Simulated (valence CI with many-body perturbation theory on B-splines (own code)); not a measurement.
No LXXII: electric-dipole lines

Level of theory: valence CI with perturbative core correlation (CI+MBPT): three valence electrons over a frozen Dirac-Fock core [Ar] 3d10, a basis of 11 s, 11 p, 9 d, 7 f, 5 g, 2 h, 1 i functions for each j, with the one-electron correlation potential Σ1 (screened to all orders), the two-electron term Σ2, the three-electron term Σ3, Breit, model QED; selected single and double excitations, second order for the rest (own B-spline code, finite nucleus).

The last digits are not significant, and no measured levels were compared; by estimate large intervals hold to a few tenths of a per cent, small ones and those within an open d or f shell to about a per cent.

Lines 101 to 150 of 280 in falling wavelength, among levels below 1881.7 eV, chosen from the strongest by gf and those to the six lowest levels. Wavelengths and rates use the calculated energies. Electric multipoles are in the length gauge, E1 and E2 with the static RPA response of the core. Weak lines are less certain than strong ones. Lines between different terms over intervals too small for the method are left out, as are lines whose strength nearly cancels. The highest levels of a list are the least certain.

Levels are named by their leading jj configuration (3d3/2^4 stands for four electrons in 3d with j = 3/2), which in mixed levels can hold well under half, so a name can repeat and another be missing. Letters in brackets count levels of one name in rising energy.

```csv
λ vac (nm),Upper,Lower,A (s⁻¹),S (a.u.) with core polarisation,S without
3.328,(4s 4p1/2 4d5/2) J=7/2,(4s 4p1/2 4p3/2) J=5/2,1.13e+12,1.64e-01,1.71e-01
3.317,(4s^2 4d5/2) J=5/2,(4s^2 4p3/2) J=3/2,1.42e+12,1.54e-01,1.60e-01
3.303,(4p1/2 4p3/2 4d5/2) J=5/2 [b],(4p1/2 4p3/2^2) J=5/2,2.69e+11,2.87e-02,2.99e-02
3.303,(4s 4p1/2 4f5/2) J=3/2,(4s 4p1/2 4d3/2) J=1/2,7.27e+11,5.17e-02,5.39e-02
3.301,(4s 4p1/2 4d5/2) J=5/2 [a],(4s 4p1/2 4p3/2) J=3/2 [a],1.31e+12,1.39e-01,1.45e-01
3.298,(4p1/2 4p3/2 4d5/2) J=7/2 [b],(4p1/2 4p3/2^2) J=5/2,1.98e+12,2.80e-01,2.92e-01
3.298,(4s^2 4f5/2) J=5/2,(4s^2 4d3/2) J=3/2,7.98e+11,8.47e-02,8.82e-02
3.294,(4s 4p3/2 4d5/2) J=3/2 [b],(4s 4p3/2^2) J=1/2,1.18e+12,8.32e-02,8.67e-02
3.291,(4s 4p3/2 4d5/2) J=5/2 [b],(4s 4p3/2^2) J=3/2,2.37e+12,2.50e-01,2.60e-01
3.287,(4p1/2 4p3/2 4d5/2) J=5/2 [b],(4p1/2 4p3/2^2) J=3/2,2.18e+12,2.29e-01,2.39e-01
3.284,(4s 4p3/2 4d5/2) J=7/2 [a],(4s 4p3/2^2) J=5/2,1.31e+12,1.83e-01,1.91e-01
3.265,(4s 4p3/2 4d5/2) J=3/2 [a],(4s 4p3/2^2) J=5/2,2.35e+11,1.62e-02,1.69e-02
3.261,(4s^2 4p3/2) J=3/2,(4s 4p1/2^2) J=1/2,1.34e+09,9.18e-05,9.59e-05
3.248,(4s 4p1/2 4d5/2) J=5/2 [b],(4s 4p1/2 4p3/2) J=5/2,2.55e+11,2.58e-02,2.69e-02
3.247,(4p1/2 4p3/2 4d5/2) J=3/2 [b],(4p1/2 4p3/2^2) J=5/2,1.42e+11,9.61e-03,1.00e-02
3.228,(4s 4p1/2 4d5/2) J=3/2,(4s 4p1/2 4p3/2) J=5/2,3.47e+10,2.30e-03,2.41e-03
3.199,(4p1/2^2 4f5/2) J=5/2,(4p1/2^2 4d3/2) J=3/2,9.96e+11,9.66e-02,1.01e-01
3.197,(4s 4p1/2 4f5/2) J=7/2,(4s 4p1/2 4d3/2) J=5/2,8.90e+11,1.15e-01,1.20e-01
3.180,(4s 4p1/2 4f5/2) J=5/2 [a],(4s 4p1/2 4d3/2) J=3/2 [a],9.64e+11,9.18e-02,9.56e-02
3.179,(4s 4p3/2 4d5/2) J=7/2 [b],(4s 4p3/2^2) J=5/2,1.12e+12,1.42e-01,1.48e-01
3.138,(4s 4p1/2 4f5/2) J=5/2 [b],(4s 4p1/2 4d3/2) J=5/2,2.04e+11,1.86e-02,1.94e-02
3.132,(4s 4p1/2 4d5/2) J=5/2 [b],(4s 4p1/2 4p3/2) J=3/2 [a],1.15e+10,1.05e-03,1.09e-03
3.113,(4s 4p1/2 4d5/2) J=3/2,(4s 4p1/2 4p3/2) J=3/2 [a],1.25e+11,7.43e-03,7.75e-03
2.723,(4s^2 4f5/2) J=5/2,(4s 4p1/2 4p3/2) J=3/2 [b],7.53e+10,4.51e-03,4.70e-03
2.621,(4s^2 4f5/2) J=5/2,(4s 4p1/2 4p3/2) J=5/2,4.23e+04,2.26e-09,2.53e-09
2.545,(4s^2 4f5/2) J=5/2,(4s 4p1/2 4p3/2) J=3/2 [a],2.80e+09,1.37e-04,1.43e-04
2.440,(4s^2 4f7/2) J=7/2,(4s 4p1/2 4p3/2) J=5/2,9.18e+05,5.27e-08,4.90e-08
2.012,(4p1/2^2 4d3/2) J=3/2,(4s^2 4p3/2) J=3/2,3.96e+08,6.37e-06,6.67e-06
1.731,(4s 4p1/2 4p3/2) J=3/2 [a],(4s^2 4p1/2) J=1/2,1.15e+11,1.18e-03,1.23e-03
1.726,(4p1/2 4p3/2 4d5/2) J=7/2 [a],(4s 4p1/2 4d5/2) J=5/2 [b],5.32e+11,1.08e-02,1.13e-02
1.723,(4s 4p3/2 4d5/2) J=5/2 [a],(4s^2 4d5/2) J=5/2,1.94e+12,2.94e-02,3.07e-02
1.713,(4s 4p3/2^2) J=5/2,(4s^2 4p3/2) J=3/2,3.09e+12,4.60e-02,4.82e-02
1.707,(4p1/2 4p3/2 4d5/2) J=3/2 [a],(4s 4p1/2 4d5/2) J=3/2,4.56e+12,4.48e-02,4.69e-02
1.704,(4s 4p3/2 4d5/2) J=7/2 [a],(4s^2 4d5/2) J=5/2,1.04e+12,2.03e-02,2.13e-02
1.704,(4p1/2 4p3/2 4d5/2) J=7/2 [a],(4s 4p1/2 4d5/2) J=7/2,5.23e+11,1.02e-02,1.07e-02
1.702,(4p1/2 4p3/2^2) J=3/2,(4s 4p1/2 4p3/2) J=1/2,6.30e+12,6.13e-02,6.41e-02
1.699,(4s 4p3/2 4d5/2) J=3/2 [a],(4s^2 4d5/2) J=5/2,1.21e+12,1.18e-02,1.23e-02
1.697,(4p1/2 4p3/2 4d5/2) J=5/2 [a],(4s 4p1/2 4d5/2) J=5/2 [b],4.52e+12,6.54e-02,6.84e-02
1.695,(4p1/2 4p3/2^2) J=3/2,(4s 4p1/2 4p3/2) J=3/2 [b],1.05e+12,1.01e-02,1.05e-02
1.693,(4p1/2 4p3/2 4d5/2) J=9/2,(4s 4p1/2 4d5/2) J=7/2,5.30e+12,1.27e-01,1.33e-01
1.691,(4p1/2 4p3/2^2) J=5/2,(4s 4p1/2 4p3/2) J=3/2 [b],6.03e+12,8.64e-02,9.03e-02
1.687,(4p1/2 4p3/2 4d3/2) J=5/2 [a],(4s 4p1/2 4d3/2) J=5/2,2.74e+12,3.90e-02,4.08e-02
1.686,(4p1/2^2 4d5/2) J=5/2,(4s^2 4p3/2) J=3/2,1.05e+10,1.49e-04,1.56e-04
1.678,(4p1/2 4p3/2 4d5/2) J=7/2 [a],(4s 4p1/2 4d5/2) J=5/2 [a],7.27e+12,1.36e-01,1.42e-01
1.678,(4p1/2 4p3/2 4d3/2) J=3/2 [a],(4s 4p1/2 4d3/2) J=5/2,1.84e+12,1.72e-02,1.80e-02
1.676,(4p1/2 4p3/2 4d5/2) J=5/2 [a],(4s 4p1/2 4d5/2) J=7/2,1.55e+12,2.16e-02,2.26e-02
1.676,(4s 4p3/2 4d5/2) J=7/2 [b],(4s^2 4d5/2) J=5/2,1.06e+13,1.97e-01,2.06e-01
1.673,(4p1/2 4p3/2 4d3/2) J=3/2 [b],(4s 4p1/2 4d3/2) J=3/2 [b],1.99e+12,1.84e-02,1.92e-02
1.670,(4p1/2 4p3/2 4d5/2) J=5/2 [b],(4s 4p1/2 4d5/2) J=3/2,2.82e+12,3.89e-02,4.08e-02
1.670,(4p1/2 4p3/2 4d3/2) J=5/2 [b],(4s 4p1/2 4d3/2) J=3/2 [b],8.34e+12,1.15e-01,1.20e-01
```

The run behind this took 2 min on one thread of Arm Neoverse V1. The host was shared with other jobs.
